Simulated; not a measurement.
CH8AlNOSi can be A, `[OH][AlH][CH2]N[SiH3]`, or B, `C[NH][AlH][O][SiH3]`.

Isolated molecules relaxed with PBE0-D4/def2-TZVP; ΔE leaves out vibrations. CCSD(T)/CBS is the MP2 limit (def2-TZVPP, def2-QZVPP) plus CCSD(T) − MP2 in def2-TZVPP, frozen cores. Functionals use def2-TZVPP. B3LYP here is the variant with VWN-RPA as its local correlation; programs differ in this. One conformer a species, not always the lowest.

Q: Which is lower in electronic energy at CCSD(T)/CBS, and by how much? (Best estimate.)

A: the program gave: B, by 40.9 kcal/mol.

Q: Give E(B) − E(A) in kcal/mol with r2SCAN-D4, CCSD(T)/def2-TZVPP, PBE-D4, B2PLYP, B3LYP-D4, B3LYP, MP2/def2-TZVPP. (An estimate is asked.)

A: Computed: r2SCAN-D4 -40.4, CCSD(T)/def2-TZVPP -41.5, PBE-D4 -36.2, B2PLYP -43.1, B3LYP-D4 -41.9, B3LYP -43.1, MP2/def2-TZVPP -41.8. None reverses the order clearly.

Largest T1 diagnostic: 0.012.

In def2-TZVPP, CCSD(T) changes the Hartree–Fock value by +7.9 kcal/mol (the triples alone add +1.2 kcal/mol) and MP2 changes it by +7.7 kcal/mol. The D4 term adds +1.3 kcal/mol with B3LYP and +0.6 kcal/mol with PBE0; it sums over pairs of atoms, weighted by their polarisabilities, and B3LYP, whose exchange is more repulsive, gets the larger term.

Wall-clock times of runs on species here (13 atoms): PBE-D4/def2-TZVPP single point (2 runs), 3.5 to 3.7 s each; r2SCAN-D4/def2-TZVPP single point (2 runs), 6 to 8 s each; MP2/def2-QZVPP single point (2 runs), 32 to 38 s each; CCSD(T)/def2-TZVPP single point (2 runs), 4.2 to 4.9 min each. They ran on 4 threads of Arm Neoverse V1. The hosts were shared, so the times are rough. The program was a development build.
